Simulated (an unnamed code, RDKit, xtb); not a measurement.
Molecule: sum formula HSO3, charge 1, multiplicity 1. It need not be the lowest isomer of its formula. SMILES: O=S(=O)=[OH+]

Atoms: O1, S2, O3, O4, H5. Bonds: O1-S2, O1-H5, S2-O3, S2-O4.

Optimised bond lengths (Å) and angles (degrees) at several levels: GFN-FF with xtb; UFF with RDKit; GFN1-xTB with xtb; GFN2-xTB with xtb; B3LYP-D3(BJ)/def2-TZVP with the unnamed code. UFF was run with the bond orders perceived from the geometry, O=S(#[O+])O, so its two unequal terminal S-O lengths reflect one bond typed as double and the other as triple.

| coordinate | GFN-FF | UFF | GFN1-xTB | GFN2-xTB | B3LYP-D3(BJ)/def2-TZVP |
|---|---|---|---|---|---|
| O1-S2 | 1.758 | 1.510 | 1.478 | 1.521 | (withheld) |
| O1-H5 | 0.978 | 0.991 | 0.989 | 0.975 | (withheld) |
| S2-O3 | 1.471 | 1.347 | 1.375 | 1.393 | (withheld) |
| S2-O4 | 1.480 | 1.270 | 1.370 | 1.386 | (withheld) |
| S2-O1-H5 | 136.1 | 105.6 | 125.4 | 128.8 | (withheld) |
| O1-S2-O3 | 122.5 | 120.5 | 118.1 | 116.0 | (withheld) |

Problem. Complete the blanks.

Solution. 
- O1-S2, B3LYP-D3(BJ)/def2-TZVP: 1.523
- O1-H5, B3LYP-D3(BJ)/def2-TZVP: 0.988
- S2-O3, B3LYP-D3(BJ)/def2-TZVP: 1.405
- S2-O4, B3LYP-D3(BJ)/def2-TZVP: 1.400
- S2-O1-H5, B3LYP-D3(BJ)/def2-TZVP: 115.1
- O1-S2-O3, B3LYP-D3(BJ)/def2-TZVP: 116.4
